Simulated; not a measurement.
The nuclear charge of neutral bohrium is varied continuously with 107 electrons held in [Rn] 5f14 6d5 7s2. Method: Dirac Kohn-Sham, PBE, spin-unpolarised, spherical densities, finite nucleus; open shells are shared between the two j in proportion to 2j + 1; Fermi nuclear charge, rms radius 5.97 fm (estimated from 0.836 A^(1/3) + 0.57 fm); computed with a radial shooting solver on a logarithmic mesh with Libxc functionals. By the Hellmann-Feynman theorem dE/dZ = E(electron-nucleus)/Z, the electronic potential at the nucleus (averaged over a nucleus of fixed radius).

Z      E (hartree)  E(electron-nucleus)/Z (hartree)   HOMO  e(HOMO) (eV)  <r> HOMO (bohr)
106.8  -41581.5633                         -1053.39  6d5/2        -2.263            2.399
106.9  -41687.0061                         -1055.47  6d5/2        -3.042            2.353
107    -41792.6575                         -1057.56  6d5/2        -3.853            2.311
107.1  -41898.5180                         -1059.65  6d5/2        -4.692            2.272
107.2  -42004.5879                         -1061.75  6d5/2        -5.557            2.237
107.3  -42110.8677                         -1063.85  6d5/2        -6.449            2.204
107.4  -42217.3578                         -1065.95  6d5/2        -7.365            2.173
107.5  -42324.0588                         -1068.07  6d5/2        -8.304            2.144
107.6  -42430.9710                         -1070.18  6d5/2        -9.265            2.116
107.7  -42538.0950                         -1072.30  6d5/2       -10.248            2.091
107.8  -42645.4312                         -1074.42  6d5/2       -11.252            2.066
107.9  -42752.9800                         -1076.55  6d5/2       -12.276            2.043
108    -42860.7421                         -1078.69  6d5/2       -13.320            2.020

The central difference of E at Z = 107 is -1057.559 hartree, to compare with the third column; the second derivative is -20.9 hartree.

Timing: 13 timed runs behind this took 0.16 to 0.18 s of wall time each (median 0.17 s), on one thread (processor not recorded).
